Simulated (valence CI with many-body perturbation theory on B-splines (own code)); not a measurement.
## Ac26+: electric-dipole lines

Method: configuration interaction combined with many-body perturbation theory (CI+MBPT): three valence electrons over a frozen Dirac-Fock core [Kr] 4d10 4f14, a basis of 11 s, 11 p, 10 d, 8 f, 5 g, 2 h functions for each j, with the one-electron correlation potential Σ1, the two-electron term Σ2, the three-electron term Σ3, Breit, model QED; selected CI, second order for the rest, scaled by the run's own slope (own B-spline code, finite nucleus).

The last digits are not significant, and no measured levels were compared; by estimate large intervals hold to a few tenths of a per cent, small ones and those within an open d or f shell to about a per cent. The list stops below the first excitations out of the core.

Lines 1 to 9 of 9 in falling wavelength, among levels below 129.50 eV, chosen from the strongest by gf and those to the six lowest levels. Wavelengths and rates use the calculated energies. Electric multipoles are in the length gauge, E1 and E2 with the static RPA response of the core. Weak lines are less certain than strong ones. Lines between different terms over intervals too small for the method are left out, as are lines whose strength nearly cancels. The highest levels of a list are the least certain.

Levels are named by their leading jj configuration (3d3/2^4 stands for four electrons in 3d with j = 3/2), which in mixed levels can hold well under half, so a name can repeat and another be missing. Letters in brackets count levels of one name in rising energy.

```
λ vac (Å)                       Upper               Lower   A (s⁻¹)  log gf  Branch %
     2842          (5s 5p1/2^2) J=1/2  (5s^2 5p3/2) J=3/2  7.33e+04   -3.75       0.0
    233.7  (5s 5p1/2 5p3/2) J=3/2 [a]  (5s^2 5p3/2) J=3/2  1.51e+09   -1.31      45.5
    214.3      (5s 5p1/2 5p3/2) J=5/2  (5s^2 5p3/2) J=3/2  8.84e+09   -0.44     100.0
    205.1          (5s 5p1/2^2) J=1/2  (5s^2 5p1/2) J=1/2  1.90e+10   -0.62     100.0
    193.1  (5s 5p1/2 5p3/2) J=3/2 [b]  (5s^2 5p3/2) J=3/2  1.20e+10   -0.57       5.5
    190.2      (5s 5p1/2 5p3/2) J=1/2  (5s^2 5p3/2) J=3/2  1.59e+10   -0.76       4.1
    113.6  (5s 5p1/2 5p3/2) J=3/2 [a]  (5s^2 5p1/2) J=1/2  1.81e+09   -1.85      54.5
    103.1  (5s 5p1/2 5p3/2) J=3/2 [b]  (5s^2 5p1/2) J=1/2  2.07e+11    0.12      94.5
    102.2      (5s 5p1/2 5p3/2) J=1/2  (5s^2 5p1/2) J=1/2  3.68e+11    0.06      95.9
```

Run time: the calculation behind this needed 1.7 min (wall time) on one thread of Arm Neoverse V2. The host was shared with other jobs.
